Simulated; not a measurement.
Bk XCIV, 4 electrons, occupied as [He] 2s1 4f1 (not the ground configuration). Calculated with a radial shooting solver on a logarithmic mesh with Libxc functionals: scalar-relativistic Kohn-Sham, SCAN, spin-polarised, spherical densities, finite nucleus; open shells are filled with parallel spins first (spin-orbit coupling, left out, can overturn this in heavy ions); meta-GGA in the generalised Kohn-Sham scheme; Fermi nuclear charge, rms radius 5.82 fm (estimated from 0.836 A^(1/3) + 0.57 fm).

Normalised radial functions P(r) = r R(r), r in bohr:

```
   r/bohr * 1s up, o 4f up (the largest magnitude, 7.8, reaches the edge; | marks zero, & curves that meet)
0.0005172 o               *
0.0005785 o                *
 0.000647 o                  *
0.0007237 o                   *
0.0008095 o                     *
0.0009054 o                      *
 0.001013 o                        *
 0.001133 o                          *
 0.001267 o                           *
 0.001417 o                             *
 0.001585 o                               *
 0.001773 o                                 *
 0.001983 o                                   *
 0.002218 o                                      *
 0.002481 o                                        *
 0.002775 o                                          *
 0.003104 o                                            *
 0.003472 o                                              *
 0.003883 o                                                *
 0.004343 o                                                  *
 0.004858 o                                                   *
 0.005434 o                                                    *
 0.006078 o                                                     *
 0.006798 o                                                      *
 0.007604 o                                                      *
 0.008505 o                                                      *
 0.009513 o                                                     *
  0.01064 o                                                   *
   0.0119 o                                                 *
  0.01331 o                                              *
  0.01489 o                                           *
  0.01665 o                                       *
  0.01863 o                                   *
  0.02083 o                              *
   0.0233 o                          *
  0.02607 o                     *
  0.02916 |o                *
  0.03261 |o            *
  0.03648 |o        *
   0.0408 |o     *
  0.04563 | o  *
  0.05104 |  &
  0.05709 | * o
  0.06386 |*   o
  0.07142 |*    o
  0.07989 *       o
  0.08936 *         o
  0.09995 *           o
   0.1118 *             o
    0.125 *               o
   0.1399 *                o
   0.1564 *                 o
    0.175 *                 o
   0.1957 *                o
   0.2189 *              o
   0.2448 *            o
   0.2739 *         o
   0.3063 *      o
   0.3426 *    o
   0.3832 *  o
   0.4286 * o
   0.4794 *o
   0.5363 &
   0.5998 &
```

1s up: eigenvalue -146157 eV, 0 radial nodes, <r> = 0.0125 bohr, 90 % of the charge inside 0.0234 bohr. 4f up: eigenvalue -7540.8 eV, 0 radial nodes, <r> = 0.188 bohr, 90 % of the charge inside 0.272 bohr.

The run behind this took 0.06 s on one thread (processor not recorded).
